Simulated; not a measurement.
Cost and result up the ladder for BEt2(iBu) (C8H19B) (28 atoms). The state is a singlet with charge 0. Geometry: r2SCAN-D4/def2-SVP.

```xyz
28

B    -0.259   -0.419    0.028
C    -0.085   -0.888   -1.471
C    -0.365   -2.359   -1.800
H     0.997   -0.689   -1.649
H    -0.608   -0.224   -2.181
H    -0.067   -2.616   -2.830
H     0.172   -3.041   -1.123
H    -1.439   -2.590   -1.709
C     0.085   -1.407    1.214
C    -1.226   -2.080    1.669
H     0.511   -0.857    2.073
H     0.812   -2.189    0.930
H    -1.061   -2.756    2.524
H    -1.977   -1.336    1.981
H    -1.678   -2.681    0.862
C    -0.798    1.033    0.378
C     0.247    2.174    0.244
C     0.636    2.460   -1.207
C     1.489    1.910    1.097
H    -1.173    1.051    1.418
H    -1.656    1.284   -0.276
H    -0.233    3.092    0.635
H     1.190    1.618   -1.655
H     1.286    3.348   -1.269
H    -0.250    2.646   -1.835
H     2.047    1.029    0.729
H     1.225    1.718    2.149
H     2.179    2.769    1.072
```

The program on 4 threads of AMD EPYC 7B13 on a shared host. Times are rough, and most runs start from the orbitals of an earlier one. PBE0-D4/def2-TZVP serves as the yardstick here, not as an exact answer. Differences are given only for rows in sets of like size (and for xTB, whose basis is part of the method), since another set adds its own error. Binding counts from free atoms at the same level (B doublet, C triplet, H doublet; other spins of the atoms weren't run), without zero-point energy or a counterpoise term.

B3LYP takes the VWN-RPA correlation. HSE06 is defined as in plane-wave codes, on full-range PBE exchange. Correlated methods freeze 9 core orbitals. The rows differ in basis, and correlated rows in double-zeta sets carry the largest basis error.

Correlated methods converge slowly with the basis, most of all in double-zeta sets.

| level | functions | wall time |
| --- | --- | --- |
| HF/STO-3G | 64 | 0.45 s |
| HF/6-31G | 119 | 1.1 s |
| B3LYP-D4/6-31G | 119 | 2.2 s |
| PBE-D4/def2-SVP | 221 | 2.5 s |
| MP2/def2-SVP | 221 | 3.7 s |
| PBE0-D4/def2-SVP | 221 | 4 s |
| revPBE-D4/def2-TZVP | 393 | 5 s |
| PBE-D4/def2-TZVP | 393 | 5.5 s |
| r2SCAN-D4/def2-TZVP | 393 | 9 s |
| HSE06-D4/def2-TZVP | 393 | 9.5 s |
| PBE0-D4/def2-TZVP (with forces) | 393 | 14 s |

Problem. Estimate what each level gives for the binding energy per atom (eV).

Solution. 
```csv
level,binding energy per atom (eV),difference from PBE0-D4/def2-TZVP (eV)
HF/STO-3G,4.02,–
HF/6-31G,3.07,–
B3LYP-D4/6-31G,4.10,–
PBE-D4/def2-SVP,4.23,–
MP2/def2-SVP,4.01,–
PBE0-D4/def2-SVP,4.20,–
revPBE-D4/def2-TZVP,4.11,-0.04
PBE-D4/def2-TZVP,4.19,0.04
r2SCAN-D4/def2-TZVP,4.14,-0.02
HSE06-D4/def2-TZVP,4.16,0.00
PBE0-D4/def2-TZVP (with forces),4.16,0.00
```
